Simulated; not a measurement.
Coulomb parameter of the 6d shell of the rutherfordium ion Rf+ in the model configuration [Rn] 5f14 6d2 7s1, as a second difference U = [E(n + 1) + E(n - 1) - 2 E(n)] / (1)^2 with all orbitals relaxed. "Bare": the charge of the atom changes with n. "Screened": the 7s shell takes up the change at fixed total charge, which measures U(6d,6d) + U(7s,7s) - 2 U(6d,7s). All-electron calculation, scalar-relativistic Kohn-Sham, LDA (Slater exchange, Perdew-Wang correlation), spin-unpolarised, spherical densities, point nucleus. Program: a radial shooting solver on a logarithmic mesh with Libxc functionals.

start: configuration [Rn] 5f14 6d2 7s1; E - E(n) (eV) 0.000
bare +1: configuration [Rn] 5f14 6d3 7s1; E - E(n) (eV) -5.291
bare -1: configuration [Rn] 5f14 6d1 7s1; E - E(n) (eV) 13.057
screened +1: configuration [Rn] 5f14 6d3; E - E(n) (eV) 3.474
screened -1: configuration [Rn] 5f14 6d1 7s2; E - E(n) (eV) -3.249

U(bare) = 7.766 eV, U(screened by 7s) = 0.225 eV, against the Slater integral F0(6d,6d) = 9.863 eV with frozen orbitals.

Cost: 5 timed runs behind this took 0.28 to 0.29 s of wall time each (median 0.28 s), on one thread (processor not recorded).
